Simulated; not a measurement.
Cost and result for the atomization energy of CH6O3Si2, SMILES `O=CO[SiH2][SiH2]O` (12 atoms, 11 bonds).

Z-matrix (Å, degrees):
```
Si
Si 1 2.351
O 1 1.720 2 111.9
H 1 1.483 2 114.3 3 -114.9
H 1 1.486 2 112.6 3 119.7
O 2 1.642 1 111.2 3 -75.1
H 2 1.485 1 108.9 3 166.7
H 2 1.492 1 107.6 3 49.3
C 3 1.316 1 119.9 2 45.3
H 6 0.964 2 112.6 1 42.2
O 9 1.205 3 125.1 1 -1.9
H 9 1.099 3 111.8 1 178.2
```

Total charge 0; spin multiplicity 1. The structure was optimised at the PBE0-D4/def2-TZVP level. It is one conformer, not always the lowest. Program: an electronic-structure code. All runs use 2 threads of an AMD EPYC 7R13 on a shared host and a share of an NVIDIA H100 80 GB. Times are those of one run each, without the atoms' runs, and a repeat can differ threefold. Electronic energies, without spin–orbit coupling; frozen cores. CCSD(T)/CBS adds CCSD(T) − MP2 in def2-TZVPP to the MP2 limit, and its time is that of the two runs behind it. T1 = 0.015. B3LYP takes the VWN-RPA correlation (the form of Gaussian; ORCA's B3LYP/G).

CCSD(T)/CBS is a level of theory with its own doubt, some kJ/mol a heavy atom from the limit and from the frozen cores, so smaller differences don't rank the functionals.

| level | functions | wall time |
| --- | --- | --- |
| PBE0-D4/def2-TZVPP | 292 | 2.1 s |
| B3LYP-D4/def2-TZVPP (with forces) | 292 | 2.2 s |
| PBE-D4/def2-TZVPP (with forces) | 292 | 2.2 s |
| ωB97X-V/def2-TZVPP | 292 | 2.7 s |
| B2PLYP/def2-TZVPP | 292 | 2.7 s |
| r2SCAN-D4/def2-TZVPP (with forces) | 292 | 2.8 s |
| ωB97M-V/def2-TZVPP (with forces) | 292 | 2.9 s |
| MP2/def2-QZVPP | 548 | 3.3 s |
| CCSD(T)/def2-TZVPP | 292 | 4.2 s |
| CCSD(T)/CBS(def2) | – | 7.5 s |

(1) What atomization energy does each give, and how far from CCSD(T)/CBS? (Estimate.)

Results:

(1) Computed: 
| level | atomization (kJ/mol) | difference from CCSD(T)/CBS | per bond |
| --- | --- | --- | --- |
| PBE0-D4/def2-TZVPP | 4480.1 | -46.4 | -4.2 |
| B3LYP-D4/def2-TZVPP (with forces) | 4503.3 | -23.2 | -2.1 |
| PBE-D4/def2-TZVPP (with forces) | 4593.8 | 67.3 | 6.1 |
| ωB97X-V/def2-TZVPP | 4540.7 | 14.2 | 1.3 |
| B2PLYP/def2-TZVPP | 4459.8 | -66.7 | -6.1 |
| r2SCAN-D4/def2-TZVPP (with forces) | 4530.4 | 3.9 | 0.3 |
| ωB97M-V/def2-TZVPP (with forces) | 4526.1 | -0.4 | 0.0 |
| MP2/def2-QZVPP | 4572.6 | 46.1 | 4.2 |
| CCSD(T)/def2-TZVPP | 4389.0 | -137.5 | -12.5 |
| CCSD(T)/CBS(def2) | 4526.5 | 0.0 | 0.0 |

In def2-TZVPP, CCSD(T) changes the Hartree–Fock value by +1204.8 kJ/mol (the triples alone add +78.0 kJ/mol) and MP2 changes it by +1306.1 kJ/mol; breaking electron pairs costs correlation energy, which Hartree–Fock lacks. The D4 term adds +46.6 kJ/mol with B3LYP and +24.7 kJ/mol with PBE0; it sums over pairs of atoms, weighted by their polarisabilities, and B3LYP, whose exchange is more repulsive, gets the larger term. From PBE to PBE0 (25 % exact exchange), in def2-TZVPP and without D4, the atomization energy moves by −109.5 kJ/mol: exact exchange takes away binding that semilocal exchange gives to molecules.
